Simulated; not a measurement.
Results of a calculation; reference values are marked as such.
Code: a radial shooting solver on a logarithmic mesh with Libxc functionals. Model: Dirac Kohn-Sham, PBE, spin-unpolarised, spherical densities, point nucleus; open shells are shared between the two j in proportion to 2j + 1. Each species is in its NIST ground configuration. Rank Ra3+, Sr3+, Ca3+, Mg3+, Ba3+ by mean radius of the outermost orbital (bohr), largest first.

Answer. Ra3+ 2.06, Ba3+ 1.85, Sr3+ 1.50, Ca3+ 1.21, Mg3+ 0.671.

Cost: 10 timed runs behind this needed 0.07 to 0.25 s of wall time each (median 0.15 s), on one thread (processor not recorded).
